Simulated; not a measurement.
Ideal-gas functions of FH₅SSi₂ (`F[SiH2][SiH2]S`) at 298.15 K and 1 bar, from a frequency run at PBE0-D4/def2-TZVP.

Molar mass 112.28 g/mol, point group C1 (symmetry number 1), electronic degeneracy 1, moments of inertia 91.962, 290.761, 352.588 u Å². Harmonic wavenumbers (cm⁻¹, unscaled): 43, 94, 188, 202, 401, 413, 516, 539, 622, 721, 761, 831, 847, 886, 924, 948, 2205, 2217, 2228, 2234, 2704.

Use S(trans) = R[1.5 ln M + 2.5 ln T − 1.1517]; rotational temperatures θ = 24.2544 K / I; S(rot) = R[ln(√π/σ · √(T³/θAθBθC)) + 1.5]; for each mode x = 1.438777 ν̃/T, S = R[x/(eˣ − 1) − ln(1 − e⁻ˣ)] and H = RT x/(eˣ − 1); 1 cm⁻¹ = 0.0119627 kJ/mol; R = 8.31446 J/(mol·K).

By hand: the entropy, in J/(mol·K).

Translation 167.7. Rotation: θ = 0.2637, 0.0834, 0.0688 K, giving 115.3. Vibration, mode by mode: 21.40, 14.96, 9.40, 8.85, 4.01, 3.83, 2.59, 2.37, 1.73, 1.18, 1.01, 0.77, 0.72, 0.62, 0.53, 0.48, 0.00, 0.00, 0.00, 0.00, 0.00, in all 74.5. Electronic 0.0. Sum 357.5 J/(mol·K).

By hand: H − E and G − E in kJ/mol, counted from the electronic energy.

Zero-point energy ½ × 20524 × 0.0119627 = 122.8; thermal vibration 11.5; translation, rotation and pV give 4 RT = 9.9. H − E = 144.2 kJ/mol, and G − E = 144.2 − 298.15 × 357.5/1000 = 37.6 kJ/mol.

Vibration gives 21 % of the entropy, 36.4 J/(mol·K) of it from the modes under 150 cm⁻¹: soft modes count most, and the harmonic formula is weakest for them. The sum counts one conformer and one mirror image; others add a mixing term.

Wall-clock times of runs on this molecule (9 atoms): PBE0-D4/def2-TZVP relaxation, 61 s; PBE0-D4/def2-TZVP vibrational analysis, 2.8 min. They ran on 2 threads of Arm Neoverse V1. The hosts were shared, and the program was a development build.
